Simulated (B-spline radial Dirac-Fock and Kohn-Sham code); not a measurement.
Core and valence levels of Am⁶²⁺

System: the Am⁶²⁺ ion, configuration [Ar] 3d10 4s2 4p3; nuclear rms radius 5.9048 fm (A = 243).

Input of the calculation (task.json; shells as n, l, electrons):

```json
{"items": [{
  "Z": 95,
  "q": 62,
  "cfg": [[1, 0, 2], [2, 0, 2], [2, 1, 6], [3, 0, 2], [3, 1, 6], [3, 2, 10], [4, 0, 2], [4, 1, 3]],
  "A": 243,
  "rrms": 5.9048,
  "do": ["binding"]
}]}
```

Run with: `python xray_run.py task.json out`

These are calculated numbers from a radial atomic solver; the model is Dirac-Fock ΔSCF + Breit + QED. Correlation energy is missing from these numbers. Energies are counted from the vacuum level. Not every subshell is listed.

All terms are in eV, carry their sign (relaxation lowers the binding energy) and add up to the binding energy; ⟨r⟩ is the mean radius of the orbital in the initial state.

| subshell | −ε (Koopmans) | relaxation | Gaunt | retardation | self-energy | vacuum polarisation | binding energy | ⟨r⟩ (bohr) |
| --- | --- | --- | --- | --- | --- | --- | --- | --- |
| K (1s) | 129729.7 | -63.94 | -595.87 | 57.70 | -389.55 | 101.92 | 128840.0 | 0.013 |
| L1 (2s) | 27767.4 | -23.85 | -75.45 | 6.07 | -65.39 | 16.56 | 27625.3 | 0.054 |
| L3 (2p3/2) | 22408.5 | -23.35 | -78.29 | 18.75 | -6.17 | -0.48 | 22318.9 | 0.054 |
| M1 (3s) | 9789.0 | -4.79 | -17.22 | 1.58 | -15.95 | 4.04 | 9756.6 | 0.138 |
| M3 (3p3/2) | 8312.6 | -4.36 | -17.18 | 4.27 | -1.80 | -0.15 | 8293.3 | 0.147 |
| M4 (3d3/2) | 7750.0 | -6.10 | -12.92 | 1.35 | 0.89 | -0.17 | 7733.0 | 0.126 |
| M5 (3d5/2) | 7529.2 | -5.48 | -9.46 | 1.47 | 0.35 | -0.16 | 7515.9 | 0.131 |
| N1 (4s) | 4737.3 | -0.55 | -6.03 | 0.67 | -5.39 | 1.37 | 4727.3 | 0.275 |
| N2,3 (4p) | 4324.7 | -0.54 | -7.00 | 1.39 | -0.66 | 0.04 | 4317.9 | 0.294 |

For the deepest level, K (1s), the Breit terms make up -0.418 % of the binding energy, QED -0.223 % and orbital relaxation -0.050 %.

Spin-orbit splittings: 3d 217.1 eV.

Going to the tabulated ground configuration of the next ion removes an electron from N2,3 (4p), computed at 4317.9 eV. NIST lists 4191 ± 15 eV as the ionisation energy of this species (theoretical), -126.91 eV from the computed value. Where a p, d or f shell is open in either ion the computed value averages over both j values and all terms, while the table refers to the lowest levels; that difference holds spin-orbit splitting (largest in heavy or highly charged ions), term energies where several electrons share open shells, and correlation, and it can reach 10 % or more.
